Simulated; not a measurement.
Excited configurations of Sg II: one electron is placed in a higher orbital outside [Rn] 5f14 6d3 7s1. The ground configuration is [Rn] 5f14 6d3 7s2. All-electron calculation, Dirac Kohn-Sham, PBE, spin-unpolarised, spherical densities, finite nucleus; open shells fill j = l - 1/2 first; Fermi nuclear charge, rms radius 5.97 fm (estimated from 0.836 A^(1/3) + 0.57 fm). Program: a radial shooting solver on a logarithmic mesh with Libxc functionals. Excitation = E - E(ground); binding = E(ion) - E, where the ion is the core of charge +2; n* = 2/sqrt(2 binding) in atomic units, and the quantum defect is n - n*.

outer orbital  excitation (eV)  binding (eV)     n*  quantum defect  <r> (bohr)
6f5/2                   13.988         3.663  3.854           2.146       8.085
7p1/2                    5.469        12.182  2.114           4.886       3.403
7d3/2                   12.338         5.313  3.201           3.799       6.549
7f5/2                   15.122         2.528  4.640           2.360       13.73

The Delta-SCF ionisation energy is 17.651 eV (NIST Atomic Spectra Database: 17.1 eV, semi-empirical). Self-interaction in the functional shifts the binding energies and quantum defects, so they are the method's values and not measured ones. Spin polarisation and multiplet splitting are left out, so open shells lie too high by an amount that depends on their filling.

Beside tabulated values, note that spin-unpolarised runs miss the spin-polarisation part of the exchange energy of open shells.

Timing: 6 timed runs behind this needed 0.22 to 0.27 s of wall time each (median 0.24 s), on one thread (processor not recorded).
